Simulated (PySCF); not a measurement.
Someone meant to run PySCF with HF/def2-SV(P) on Ge2, triplet, at a GFN2-xTB geometry.

PySCF was given this input:
```python
from pyscf import gto, scf

mol = gto.M(
    atom='''
Ge    0.00000000    0.00000000    0.11652193
Ge    0.00000000    0.00000000    1.16521925
''',
    basis='def2-sv(p)',
    spin=2,
    verbose=4,
)

mf = scf.UHF(mol)
mf.kernel()
```

The log (banner, timings and long lists left out):

```
PySCF version 2.14.0

[INPUT] verbose = 4
[INPUT] num. atoms = 2
[INPUT] num. electrons = 64
[INPUT] charge = 0
[INPUT] spin (= nelec alpha-beta = 2S) = 2
[INPUT] symmetry False subgroup None
[INPUT] Mole.unit = angstrom
[INPUT] Symbol           X                Y                Z      unit          X                Y                Z       unit  Magmom
[INPUT]  1 Ge     0.000000000000   0.000000000000   0.116521930000 AA    0.000000000000   0.000000000000   0.220194535206 Bohr   0.0
[INPUT]  2 Ge     0.000000000000   0.000000000000   1.165219250000 AA    0.000000000000   0.000000000000   2.201945257571 Bohr   0.0

nuclear repulsion = 516.714836252352
number of shells = 24
number of NR pGTOs = 148
number of NR cGTOs = 64
basis = def2-sv(p)
ecp = {}

******** <class 'pyscf.scf.uhf.UHF'> ********
method = UHF
initial guess = minao
damping factor = 0
level_shift factor = 0
DIIS = <class 'pyscf.scf.diis.CDIIS'>
diis_start_cycle = 1
diis_space = 8
diis_damp = 0
SCF conv_tol = 1e-09
SCF conv_tol_grad = None
SCF max_cycles = 50
direct_scf = True
direct_scf_tol = 1e-13
number electrons alpha = 33  beta = 31
Set gradient conv threshold to 3.16228e-05
init E= -4152.77943795987

cycle= 1 E= -4146.60963159652  delta_E= 6.17  |g|= 0.196  |ddm|= 2.45
cycle= 2 E= -4146.64399636629  delta_E= -0.0344  |g|= 0.0706  |ddm|= 1.29
cycle= 3 E= -4146.64684200684  delta_E= -0.00285  |g|= 0.0353  |ddm|= 0.324
cycle= 4 E= -4146.64739567606  delta_E= -0.000554  |g|= 0.00842  |ddm|= 0.18
cycle= 5 E= -4146.64752222674  delta_E= -0.000127  |g|= 0.00195  |ddm|= 0.121
cycle= 6 E= -4146.64753224671  delta_E= -1e-05  |g|= 0.000471  |ddm|= 0.027
cycle= 7 E= -4146.64753289803  delta_E= -6.51e-07  |g|= 4.78e-05  |ddm|= 0.00708
cycle= 8 E= -4146.64753290189  delta_E= -3.86e-09  |g|= 8.96e-06  |ddm|= 0.000481
cycle= 9 E= -4146.64753290204  delta_E= -1.55e-10  |g|= 2.33e-06  |ddm|= 6.44e-05
Extra cycle  E= -4146.64753290204  delta_E= -1.82e-12  |g|= 1.18e-06  |ddm|= 1.04e-05
converged SCF energy = -4146.64753290204  <S^2> = 2.0048383  2S+1 = 3.0032238
```

**Question.** Find the mistake and give the fix.

**Answer.** Atom 1 was placed far too close to atom 2. The run ends without an error, but with the wrong result: -4146.64753 Eh against -4150.14359 Eh for the correct input (3.50 Eh; that run settles in the σ¹π³ triplet, not the ³Σg⁻ ground state of Ge2, a small difference on this scale). Sign: nuclear repulsion 516.71 Eh in place of 232.52 Eh. Mend: move it back to a bonding distance.
```diff
     atom='''
-Ge    0.00000000    0.00000000    0.11652193
+Ge   -0.00000000   -0.00000000   -1.16521925
```
